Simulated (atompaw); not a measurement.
# How hard is this Ac (Z = 89) PAW (atompaw) potential?

atompaw 4.2.0.5 input, output lines left out:

```
Ac 89
GGA-PBESOL scalarrelativistic loggrid 2001 logderivrange -6 5 276
7 7 6 5 0 0
7 0 0
7 1 0
6 2 1
5 3 0
0 0 0
c
c
c
c
c
v
v
c
c
c
c
v
v
c
c
c
v
c
v
3
3.00 2.45 2.90 2.00
n
n
y
-0.25
n
y
2.25
n
modrrkj vanderbiltortho besselshape
4 -0.5 troulliermartins
2.00
2.50
3.00
3.00
3.00
3.00
3.00
3.00
```

The pseudo-atom Hamiltonian at the reference potential is diagonalised in spherical Bessel functions j_l(qr) that vanish at 20 bohr, with q² up to the cutoff. All-electron valence levels (Ry): 6s -3.9065, 7s -1.0166, 6p -2.3901, 7p -0.6972, 6d -0.9799, 5f -0.8939.

Problem. How do the lowest levels (Ry) of each channel move with the cutoff, and are there ghosts?

Solution.

```
cutoff (Ry)     s #1     s #2     s #3     p #1     p #2     p #3     p #4     d #1     f #1     f #2  Σ f·Δε (mRy)
          8  -3.9053  -1.0164  -0.4354  -2.6662  -2.3581  -0.6955  -0.3248  -0.9795  -0.8617  -0.2952         195.0
         10  -3.9054  -1.0165  -0.4355  -4.3004  -2.3878  -0.6971  -0.3249  -0.9799  -0.8854  -0.3003          16.6
         12  -3.9059  -1.0165  -0.4355  -5.1091  -2.3897  -0.6971  -0.3250  -0.9799  -0.8922  -0.3043           3.7
         15  -3.9063  -1.0166  -0.4355  -5.6620  -2.3901  -0.6972  -0.3251  -0.9799  -0.8934  -0.3093           0.8
         18  -3.9064  -1.0166  -0.4355  -5.8117  -2.3901  -0.6972  -0.3251  -0.9799  -0.8935  -0.3108           0.5
         21  -3.9064  -1.0166  -0.4355  -5.8671  -2.3901  -0.6972  -0.3252  -0.9799  -0.8938  -0.3110           0.4
        400  -3.9065  -1.0166  -0.4355  -5.8823  -2.3901  -0.6972  -0.3252  -0.9799  -0.8939  -0.3120           0.0
```

Result: ghost state, extra bound levels that the all-electron valence spectrum of the same l lacks: p at -80.0 eV (a true bound ghost makes a file unfit for plane-wave use); 10 mRy is reached at 12 Ry and 1 mRy at 15 Ry.

Run time: the atompaw run behind this took 7.5 s of wall time on one thread (processor not recorded).
